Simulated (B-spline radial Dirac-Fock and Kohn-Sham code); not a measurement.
The Rn atom: differential elastic cross section for electrons at 1.5 keV

Model: relativistic (Dirac) partial waves in the static field of the Dirac-Fock atom with Furness-McCarthy exchange, without polarisation or absorption potentials. Program: a radial atomic solver.

Input of the calculation (task.json; shells as n, l, electrons):

```json
{"items": [{
  "Z": 86,
  "q": 0,
  "cfg": [[1, 0, 2], [2, 0, 2], [2, 1, 6], [3, 0, 2], [3, 1, 6], [3, 2, 10], [4, 0, 2], [4, 1, 6], [4, 2, 10], [4, 3, 14], [5, 0, 2], [5, 1, 6], [5, 2, 10], [6, 0, 2], [6, 1, 6]],
  "A": 222,
  "rrms": 5.6915,
  "do": "elastic",
  "energies": [[1500, 0]],
  "theta": [0, 1, 2, 3, 5, 7, 10, 15, 20, 25, 30, 40, 50, 60, 70, 80, 90, 100, 110, 120, 130, 140, 150, 160, 170, 180]
}]}
```

Run with: `python xray2_run.py task.json out`

```
θ (°)  dσ/dΩ (Å²/sr)  Sherman function
    0           56.3             0.000
    1           54.2             0.000
    2           48.2             0.000
    3           40.0             0.000
    5           23.5             0.000
    7           12.2            -0.001
   10           4.62            -0.001
   15           1.41             0.003
   20          0.622             0.011
   25          0.342             0.016
   30          0.214             0.009
   40         0.0948            -0.047
   50         0.0512            -0.074
   60         0.0396             0.040
   70         0.0337             0.158
   80         0.0196             0.203
   90        0.00605            -0.087
  100         0.0114            -0.334
  110         0.0334            -0.097
  120         0.0441            -0.003
  130         0.0251             0.068
  140        0.00174            -0.104
  150         0.0272            -0.168
  160          0.123            -0.061
  170          0.240            -0.024
  180          0.293             0.000
```

Q: What integrated cross sections go with this distribution?

A: The total elastic cross section is 2.73 Å², the first transport cross section 0.518 Å² and the second, weighted with (3/2) sin²θ, 0.481 Å². The mean deflection is ⟨1 − cos θ⟩ = 0.190, and 8.2 % of the collisions scatter beyond 90°.

On this grid of angles the cross section has minima near 90°, 140°, from interference among the few low partial waves with large phase shifts.

Phase shifts modulo π (rad) for κ = −1 to −5: 1.070, -1.052, 0.124, 1.385, -0.150.
